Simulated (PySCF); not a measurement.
W(NMe)2Cl2, C2H6Cl2N2W (singlet state).
SMILES: `C[N]=[W]([Cl])([Cl])=[N]C`

The closed-shell ground state was solved at several levels (PySCF, density fitting, gas phase). Isolated species at its PBE0-D3(BJ)/def2-SVP geometry, gas phase. Atoms past krypton carry effective core potentials; spin–orbit coupling is left out.

```json
{"level": "PBE0/def2-SVPD", "basis functions": "217", "total energy (Eh)": "-1176.0437", "HOMO (eV)": "-7.48", "LUMO (eV)": "-2.03", "gap (eV)": "5.45", "dipole (D)": "3.97"}
{"level": "PBE0/pcSseg-1 (def2-TZVP on W)", "basis functions": "186", "total energy (Eh)": "-1176.4109", "HOMO (eV)": "-7.43", "LUMO (eV)": "-1.95", "gap (eV)": "5.48", "dipole (D)": "4.11"}
```

Problem. What might wB97X-D/pcSseg-1 (def2-TZVP on W) (186 basis functions) give for the same quantities?

Solution. Total energy -1176.9057 Eh, HOMO -9.25 eV, LUMO -0.30 eV, gap 8.95 eV, dipole 4.15 D.

Problem. Over all these levels, which gives the widest orbital gap and which the narrowest?

Solution. wB97X-D/pcSseg-1 (def2-TZVP on W) (range-separated hybrid) has the widest, 8.95 eV, and PBE0/def2-SVPD (global hybrid, 25 % exact exchange) the narrowest, 5.45 eV. Functional and basis both differ between the two, so the spread mixes both effects.

Problem. How far do the dipole and the HOMO energy spread over the levels?

Solution. The dipole runs from 3.97 to 4.15 D (mean 4.08 D) and the HOMO from -9.25 to -7.43 eV.

The pairwise dispersion term of wB97X-D wasn't added to the energies; at a given geometry it leaves orbitals and properties as they are.

Wall times with 13 atoms in the input: wB97X-D/pcSseg-1 W:def2-TZVP NMR shielding, 71 s; PBE0/pcSseg-1 W:def2-TZVP NMR shielding, 72 s; TDDFT PBE0/def2-SVPD, 1.8 min. They ran on one thread of Arm Neoverse N1. This isn't a like-for-like benchmark. The hosts were shared, so the times are rough.
